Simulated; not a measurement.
Reactions of C₂H₇AlO, SMILES `CO[CH2][AlH2]`.

Program: an electronic-structure code. Geometries: PBE0-D4/def2-TZVP. ΔE: electronic, gas phase. CBS: MP2 limit from def2 TZ/QZ plus the TZ coupled-cluster correction, frozen cores. This one scheme is used for every species. DFT in def2-TZVPP. B3LYP here is the variant with VWN-RPA as its local correlation; programs differ in this. Elements past krypton have def2 core potentials. For Ga, Sn outer-core shells are correlated without core-valence functions, which leaves a few kJ/mol of doubt a bond. Scalar relativity is left out up to krypton. One conformer a species, not always the lowest.

```tsv
reaction	PBE-D4 (kcal/mol)	B2PLYP (kcal/mol)	B3LYP-D4 (kcal/mol)	CCSD/CBS(def2) (kcal/mol)	CCSD(T)/CBS(def2) (kcal/mol)
`CO[CH2][AlH2]` + H₂ → `[CH3][AlH2]` + CH₃OH	-26.7	-28.8	-27.2	-29.7	-28.7
`CO[CH2][AlH2]` + `[NH2][AlH][GaH2]` → `[NH2][AlH][AlH2]` + `CO[CH2][GaH2]`	6.9	7.4	7.9	6.4	6.3
`CO[CH2][AlH2]` + `[CH3][Ga]([F])[SiH3]` → `CO[CH2][AlH][CH3]` + `[F][GaH][SiH3]`	-0.7	0.7	-0.1	1.3	1.1
`CO[CH2][AlH2]` + `C[SiH2]NPS` → `C[SiH2]N[PH][AlH2]` + `COCS`	2.7	3.7	4.2	3.8	3.7
`CO[CH2][AlH2]` + `[SH][SnH3]` → `[AlH2][S][SnH3]` + `COC`	-34.9	-35.5	-35.0	-36.5	-36.7
`CO[CH2][AlH2]` + `[SiH3]O[SiH3]` → `[AlH2][SiH2]O[SiH3]` + `COC`	-5.1	-1.8	-2.5	-2.3	-2.3
```

Largest T1 diagnostic: 0.014, for `[F][GaH][SiH3]`.

Wall-clock times of runs on species here (2 to 14 atoms): PBE-D4/def2-TZVPP single point (18 runs), 0.1 to 4.2 s each; PBE0-D4/def2-TZVP vibrational analysis (16 runs), 0.15 s to 4.6 min each. They ran on 2 to 4 threads of various AMD EPYC and Arm Neoverse processors (where recorded). Some hosts were shared, and the program was a development build.
